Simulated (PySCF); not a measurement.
# Spinor energies of Ra(53+) (radium, charge +53)

Start: [Ar] 3d10 4s2 4p5; 4p1/2 filled at m_j = -1/2, +1/2; 4p3/2 filled at m_j = -1/2, +1/2, +3/2. Calculated with PySCF 2.14 in an uncontracted even-tempered set (16 s from 8.3 bohr⁻², ratio 2.8; 14 p from 11 bohr⁻², ratio 2.8; 8 d from 19 bohr⁻², ratio 2.8; 4 f from 48 bohr⁻², ratio 3): generalised Hartree-Fock with the X2C-1e Hamiltonian and a Gaussian nucleus; one run each with spin-orbit coupling (SO) switched off, then screened by Boettger's factors.

```tsv
spinor shell	electrons	ε, spin-free (eV)	ε, screened SO (eV)	weight of nominal j (screened SO)	rms radius, screened SO (bohr)
1s1/2	2	-107470.6	-107407.8	1.000	0.0163
2s1/2	2	-22286.9	-22265.5	1.000	0.0660
2p1/2	2	-19275.8	-21529.8	1.000	0.0555
2p3/2	4	-19275.8	-18442.8	1.000	0.0645
3s1/2	2	-7658.5	-7650.2	1.000	0.167
3p1/2	2	-6791.8	-7327.3	1.000	0.158
3p3/2	4	-6791.8	-6586.2	1.000	0.175
3d3/2	4	-5997.7	-6085.7	1.000	0.152
3d5/2	6	-5997.7	-5931.4	1.000	0.156
4s1/2	2	-3596.7	-3593.8	1.000	0.349
4p1/2	2	-3286.6	-3458.6	1.000	0.339
4p3/2	3	-3286.6	-3219.7	1.000	0.361
```

```json
{"quantity": "E (hartree)", "spin-free": "-22813.19668", "screened SO": "-22877.67698"}
{"quantity": "M_J", "spin-free": "3/2", "screened SO": "3/2"}
{"quantity": "⟨J²⟩", "spin-free": "3.751", "screened SO": "3.750"}
{"quantity": "⟨L²⟩", "spin-free": "2.000", "screened SO": "2.149"}
{"quantity": "⟨S²⟩", "spin-free": "0.750", "screened SO": "0.899"}
```

Each row is a mean over spinors that exchange with the open shell spreads, by up to 15.898 eV (4s1/2).

Breit and QED terms are absent; they matter most for the inner s and p1/2 levels.

Densities and radii are taken from the X2C orbitals without a picture-change correction, which distorts them close to the nucleus.

Without spin-orbit coupling the j labels of p, d and f shells carry no meaning; the spin-free column gives the mean over the occupied spinors of each nl shell.

Timing: two timed runs behind this took 9.5 s of wall time each, on one thread of Arm Neoverse N1. The hosts were shared with other jobs. Work shared with other runs, such as the integrals, isn't counted.
